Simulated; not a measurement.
Cartesian coordinates (Å):
```xyz
27

Si    -0.6969    -0.1764    -0.2207
Si    -0.6129    -2.2279    -2.2305
Si    -2.6577    -0.2341    -2.3172
Si    -2.6984    -2.2345    -0.2774
O      0.2148    -1.1992    -1.2045
O     -1.6948     0.6640    -1.2853
O     -1.7334    -1.2040     0.6196
O     -3.5559    -1.2480    -1.3283
O     -1.6460    -3.1095    -1.2466
O     -1.6079    -1.2410    -3.1517
H      0.2672    -3.0723    -3.0415
H     -3.4873     0.5892    -3.1999
H     -3.5616    -3.0845     0.5458
C      0.3573     0.8845     0.8480
C      1.3863     1.7320     0.0689
C      2.4093     2.1688     1.1420
C      2.3093     1.1178     2.2833
C      1.2517     0.0906     1.8242
H     -0.3076     1.5541     1.4244
H      1.8771     1.0991    -0.6891
H      0.9272     2.5779    -0.4638
H      2.1547     3.1704     1.5220
H      3.4250     2.2392     0.7245
H      1.9820     1.6005     3.2175
H      3.2752     0.6365     2.4987
H      0.6866    -0.3545     2.6564
H      1.7368    -0.7382     1.2812
```
Charge 0, multiplicity 1.

Task: Estimate the HOMO–LUMO gap, LUMO and dipole moment that CAM-B3LYP-D3(BJ)/def2-SVP // B3LYP-D3(BJ)/def2-SVP returns for this input.

Result: 
| Item | Result |
|---|---|
| HOMO–LUMO gap | 12.34 eV |
| LUMO | 2.18 eV |
| dipole moment | 0.290 e·Å |
